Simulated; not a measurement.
`FCC(F)(F)F` and `CC(F)C(F)(F)CF` differ in one atom or group.

PBE0-D4/def2-TZVP geometries, multiplicity 1. Each molecule was computed in one conformer, which needn't be the lowest.

```tsv
property	`FCC(F)(F)F`
HOMO–LUMO gap (B3LYP/def2-TZVPP) / eV	11.15
size of the dipole moment (ωB97M-V/def2-TZVPP) / D	1.97
HOMO energy (PBE0/def2-TZVPP) / eV	-10.49
HOMO–LUMO gap (PBE/def2-TZVPP) / eV	8.81
size of the dipole moment (PBE/def2-TZVPP) / D	1.83
HOMO–LUMO gap (PBE0/def2-TZVPP) / eV	11.74
```

**Question.** What does the change do to each property? (An estimate is asked.)

**Answer.** The calculation gave: 
```tsv
property	`CC(F)C(F)(F)CF`	shift
HOMO–LUMO gap (B3LYP/def2-TZVPP) / eV	10.17	-0.98
size of the dipole moment (ωB97M-V/def2-TZVPP) / D	0.51	-1.46
HOMO energy (PBE0/def2-TZVPP) / eV	-9.35	1.14
HOMO–LUMO gap (PBE/def2-TZVPP) / eV	7.95	-0.86
size of the dipole moment (PBE/def2-TZVPP) / D	0.51	-1.32
HOMO–LUMO gap (PBE0/def2-TZVPP) / eV	10.71	-1.03
```

With PBE0 the HOMO rises by 1.14 eV and the LUMO rises by 0.12 eV, so the gap narrows by about 1.02 eV. PBE moves the HOMO by 0.98 eV and ωB97M-V by 1.20 eV. Dipoles are sizes alone; their direction can turn.

B3LYP here is the variant with VWN-RPA as its local correlation; programs differ in this.

Positive LUMOs are unbound, so they and the gaps depend on the basis.

Wall times of runs on species here (8 to 14 atoms): PBE0-D4/def2-TZVPP single point (2 runs), 1.9 to 12 s each on 2 to 4 threads, plus one NVIDIA H100 GPU for one of the runs; PBE0-D4/def2-TZVP vibrational analysis, 81 s on 4 threads. The processor was AMD EPYC 7R13 (where recorded). Some hosts and some GPUs were shared with other jobs. The program was a development build.
